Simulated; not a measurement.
All-electron atom: Er V in [Xe] 4f10 (the NIST ground configuration).

All-electron calculation, Dirac Kohn-Sham, PBE, spin-unpolarised, spherical densities, point nucleus; open shells fill j = l - 1/2 first. Program: a radial shooting solver on a logarithmic mesh with Libxc functionals.

Energy parts (hartree):
| part | energy |
|---|---|
| total | -13096.4870 |
| kinetic | 14459.4523 |
| electron-nucleus | -32282.5595 |
| Hartree | 5003.9986 |
| exchange-correlation | -277.3784 |

Orbitals (lengths in bohr, moments of r in powers of bohr; r(max) is where P^2 peaks; r(90%) holds 90 % of the orbital's charge):
orbital,occ.,eigenvalue (hartree),<r>,<1/r>,r(max),r(90%)
1s1/2,2,-2108.041,0.02037,77.59,0.01285,0.0369
2s1/2,2,-355.6200,0.08589,18.66,0.07341,0.134
2p1/2,2,-338.7747,0.07147,18.62,0.05513,0.118
2p3/2,4,-305.0823,0.07875,16.15,0.06135,0.128
3s1/2,2,-81.29782,0.2249,6.827,0.2074,0.330
3p1/2,2,-73.91446,0.2146,6.741,0.1950,0.323
3p3/2,4,-66.83959,0.2283,6.109,0.2080,0.342
3d3/2,4,-54.22540,0.2013,5.994,0.1643,0.314
3d5/2,6,-52.67996,0.2055,5.839,0.1679,0.319
4s1/2,2,-17.67421,0.5070,2.862,0.4739,0.728
4p1/2,2,-14.72158,0.5158,2.753,0.4761,0.751
4p3/2,4,-13.11890,0.5467,2.536,0.5035,0.795
4d3/2,4,-8.25819,0.5734,2.320,0.5058,0.861
4d5/2,6,-7.96493,0.5842,2.266,0.5146,0.877
5s1/2,2,-3.64315,1.204,1.112,1.091,1.72
5p1/2,2,-2.79212,1.324,0.9985,1.177,1.92
5p3/2,4,-2.55606,1.409,0.9269,1.252,2.04
4f5/2,6,-2.08307,0.7232,1.772,0.4988,1.21
4f7/2,4,-2.03793,0.7330,1.750,0.5036,1.23

The highest occupied level is 4f7/2 at -55.455 eV. The density falls to 0.001 e/bohr^3 at r = 2.98 bohr. Summed over all electrons, <r^2> = 30.31 bohr^2, which gives a Langevin (diamagnetic) susceptibility term of -24 x 10^-6 cm^3/mol.

Timing: the run behind this needed 0.15 s (wall time) on one thread (processor not recorded).
